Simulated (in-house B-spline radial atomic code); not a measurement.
Th4+: [Xe] 4f14 5d10 5g1 6s2 6p5 (an excited or competing configuration)

Computed with a radial B-spline atomic code at the basis-set limit: Dirac-Hartree-Fock, average of configuration, Fermi nucleus of rms radius 5.7848 fm.

Effective charges: Z_r = [3n² - l(l+1)]/(2<r>) from the radius, Z_e = n√(-2ε) from the energy, and Slater's rules. Values are occupation-weighted means over j. An effective charge above Z reflects the relativistic contraction of the inner shells.

| shell | electrons | ε (eV) | <r> (bohr) | Z_r | Z_e | Slater |
| --- | --- | --- | --- | --- | --- | --- |
| 1s | 2 | -110480 | 0.0141 | 106.35 | 90.11 | 89.70 |
| 2s | 2 | -20683 | 0.05845 | 102.66 | 77.98 | 85.85 |
| 2p | 6 | -17612 | 0.05414 | 92.36 | 71.96 | 85.85 |
| 3s | 2 | -5296.8 | 0.1519 | 88.86 | 59.19 | 78.75 |
| 3p | 6 | -4413.3 | 0.1549 | 80.68 | 54.03 | 78.75 |
| 3d | 10 | -3490.7 | 0.1423 | 73.78 | 48.05 | 68.85 |
| 4s | 2 | -1407.6 | 0.3313 | 72.44 | 40.69 | 62.25 |
| 4p | 6 | -1110.1 | 0.3534 | 65.09 | 36.13 | 62.25 |
| 4d | 10 | -762.05 | 0.3696 | 56.82 | 29.94 | 50.85 |
| 4f | 14 | -404.48 | 0.3699 | 48.66 | 21.81 | 39.45 |
| 5s | 2 | -356.05 | 0.7018 | 53.43 | 25.58 | 32.35 |
| 5p | 6 | -261.24 | 0.7831 | 46.61 | 21.91 | 32.35 |
| 5d | 10 | -144.96 | 0.9265 | 37.24 | 16.32 | 18.85 |
| 6s | 2 | -94.406 | 1.521 | 35.50 | 15.80 | 11.75 |
| 6p | 5 | -67.69 | 1.767 | 29.99 | 13.38 | 11.75 |
| 5g | 1 | -13.767 | 5.332 | 5.16 | 5.03 | - |

The least bound orbital is 5g7/2 at -13.76 eV, and it is also the most diffuse (<r> = 5.335 bohr).

Spin-orbit splittings of the orbital energies (j = l + 1/2 above j = l - 1/2 when positive): 2p 3437 eV, 3p 795.7 eV, 3d 162 eV, 4p 207.7 eV, 4d 38.72 eV, 4f 9.745 eV, 5p 47.51 eV, 5d 7.17 eV, 6p 9.428 eV, 5g -0.006405 eV.

For the 1s electron the small component carries 12.1 % of the norm, the zero-frequency Breit interaction raises the level by 473.1 eV, self-energy by 320.4 eV, and vacuum polarisation lowers it by 77.33 eV.

The density falls to 0.001 bohr⁻³ at 4.4 bohr; Σ<r²> = 74.154 bohr² gives, by the non-relativistic formula and without the paramagnetism of open shells, a Langevin diamagnetic susceptibility of -58.73×10⁻⁶ cm³/mol.

Timing: the calculation behind this took 1.3 s on one thread (processor not recorded).
